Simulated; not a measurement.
A nudged elastic band was laid between two geometries of C$_{2}$H$_{8}$N$_{2}$Si (13 atoms, charge 0, multiplicity 1).

Theory: RKS PBE0/def2-SVP.

- movable images: 5
- climbing image: yes
- spring: 5.0 eV/Å²
- optimiser: quadratic models (default)
- start path: through a guess of the saddle point
- force threshold: 0.05 eV/Å
- iteration limit: 60
- end points: relaxed

First end point:

```xyz
13
Properties=species:S:1:pos:R:3
C -1.154 1.315 0.144
Si 0.223 0.059 0.052
N 1.623 0.701 0.807
C -0.210 -1.725 -0.197
N 0.497 -0.973 -1.272
H -1.438 1.516 1.189
H -0.854 2.271 -0.313
H -2.046 0.942 -0.381
H 2.492 0.179 0.799
H 1.557 1.323 1.603
H -1.268 -1.985 -0.381
H 0.344 -2.584 0.215
H 0.254 -1.073 -2.250
```

Last end point:

```xyz
13
Properties=species:S:1:pos:R:3
C -1.018 1.372 0.007
Si 0.063 -0.110 0.421
N 1.438 0.533 1.205
C -0.148 -1.794 0.165
N 0.101 -1.198 -1.192
H -1.453 1.796 0.927
H -0.453 2.176 -0.493
H -1.850 1.074 -0.647
H 2.149 -0.080 1.586
H 1.653 1.518 1.297
H -0.757 -2.687 0.287
H 0.956 -1.491 -1.669
H -0.661 -1.142 -1.879
```

(1) What changes between the two ends?

(2) Give the energies along the band, and the barrier.

(3) What is the geometry of the highest image?

Answers

(1) Bonds broken: C4–H12. Bonds formed: N5–H12.

(2) The forces met the threshold. The highest image is number 4 of 0 to 6, 2.67 eV above the first end and 1.06 eV above the last; the last end lies 1.61 eV above the first. Neighbouring images differ by up to 1.6 eV, so the band resolves the path poorly. A vibrational analysis at the climbing image gives one clearly imaginary mode, 1205i cm⁻¹: a first-order saddle point. The orbitals stay closed-shell, which can raise the energy where a bond breaks towards radicals; this wasn't checked here.

```tsv
image	path coordinate (Å)	energy (eV)	C4–H12 (Å)	N5–H12 (Å)
0	0.00	0.00	1.10	2.20
1	0.66	0.01	1.10	2.20
2	1.32	0.06	1.10	2.17
3	1.98	1.05	1.08	1.79
4	2.64	2.67	1.36	1.18
5	3.55	1.75	2.10	1.01
6	4.46	1.61	2.16	1.02
```

(3) 
```xyz
13
Properties=species:S:1:pos:R:3
C -1.103 1.272 0.032
Si 0.175 -0.067 0.257
N 1.495 0.519 1.171
C -0.155 -1.839 0.208
N 0.464 -0.924 -1.302
H -1.510 1.584 1.006
H -0.673 2.165 -0.450
H -1.938 0.917 -0.589
H 2.221 -0.123 1.466
H 1.831 1.471 1.091
H -1.198 -2.122 -0.016
H 0.684 -1.989 -0.849
H -0.271 -0.899 -2.011
```

Run time: 3.1 min on 2 threads of Intel(R) Xeon(R) 6975P-C (Granite Rapids), on a shared host, peak memory 0.28 GiB.
